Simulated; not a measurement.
A nudged elastic band was laid between two geometries of ClGeH3O + H2 (8 atoms, charge 0, multiplicity 1).

These are results of RKS BHLYP-D4/def2-SVP, not measurements.

| Quantity | Value |
| --- | --- |
| movable images | 9 |
| climbing image | yes |
| spring | 5.0 eV/Å² |
| optimiser | quadratic models (default) |
| start path | through a guess of the saddle point |
| force threshold | 0.03 eV/Å |
| iteration limit | 60 |
| end points | relaxed |

Initial state:

```xyz
8
Properties=species:S:1:pos:R:3
Ge -0.248 0.487 -0.092
Cl 0.162 0.556 2.035
H 1.095 0.676 -0.790
H -1.307 1.524 -0.421
O -0.958 -1.073 -0.460
H -0.457 -1.828 -0.154
H 0.888 -3.044 1.419
H 0.712 -2.380 1.730
```

Final state:

```xyz
8
Properties=species:S:1:pos:R:3
Ge 0.479 -0.032 -0.305
Cl -0.444 -1.326 3.163
H 0.790 -0.097 -1.803
H -0.331 1.224 0.023
O -0.488 -1.482 0.123
H -1.291 -1.609 -0.378
H 1.731 -0.158 0.549
H -0.560 -1.602 1.895
```

Which bonds break or form, and what moves?

Bonds broken: Ge1–Cl2, H7–H8. Bonds formed: Ge1–H7, Cl2–H8. ClGeH3O + H2 becomes ClH + GeH4O.

What energy profile does the band end with?

The forces met the threshold. The highest image is number 6 of 0 to 10, 51.2 kcal/mol above the first end and 43.7 kcal/mol above the last; the last end lies 7.5 kcal/mol above the first. Neighbouring images differ by up to 1.5 eV, so the band resolves the path poorly. A vibrational analysis at the climbing image gives one clearly imaginary mode, 827i cm⁻¹: a first-order saddle point. The orbitals stay closed-shell, which can raise the energy where a bond breaks towards radicals; this wasn't checked here.

| image | path coordinate (Å) | energy (kcal/mol) | Ge1–Cl2 (Å) | H7–H8 (Å) | Ge1–H7 (Å) |
| --- | --- | --- | --- | --- | --- |
| 0 | 0.00 | 0.0 | 2.17 | 0.75 | 4.01 |
| 1 | 1.17 | 0.2 | 2.17 | 0.75 | 3.73 |
| 2 | 2.34 | 0.4 | 2.17 | 0.75 | 4.01 |
| 3 | 3.51 | 0.5 | 2.17 | 0.75 | 4.01 |
| 4 | 4.67 | 1.8 | 2.17 | 0.75 | 3.44 |
| 5 | 5.84 | 18.5 | 2.23 | 0.75 | 2.55 |
| 6 | 7.01 | 51.2 | 2.69 | 0.86 | 1.84 |
| 7 | 7.97 | 16.6 | 3.24 | 1.61 | 1.56 |
| 8 | 8.93 | 12.3 | 3.68 | 2.48 | 1.54 |
| 9 | 9.88 | 11.3 | 3.77 | 2.76 | 1.53 |
| 10 | 10.84 | 7.5 | 3.81 | 3.02 | 1.52 |

What is the geometry of the highest image?


```xyz
8
Properties=species:S:1:pos:R:3:forces:R:3
Ge 0.072 -0.241 -0.134 0.00 0.00 0.00
Cl -0.751 -0.921 2.338 0.00 0.00 0.00
H 1.115 -0.257 -1.254 0.00 0.00 0.00
H -0.371 1.150 0.266 0.00 0.00 0.00
O -1.006 -1.521 -0.588 0.00 -0.01 -0.01
H -1.554 -1.771 0.161 0.00 0.00 0.00
H 1.498 -0.692 0.945 0.00 0.00 0.00
H 0.882 -0.829 1.534 0.00 0.00 0.00
```

The band took 23 iterations and roughly 15 core-minutes.

Time of the run: 7.6 min on 2 threads of Arm Neoverse V1, on a shared host, peak memory 0.19 GiB.
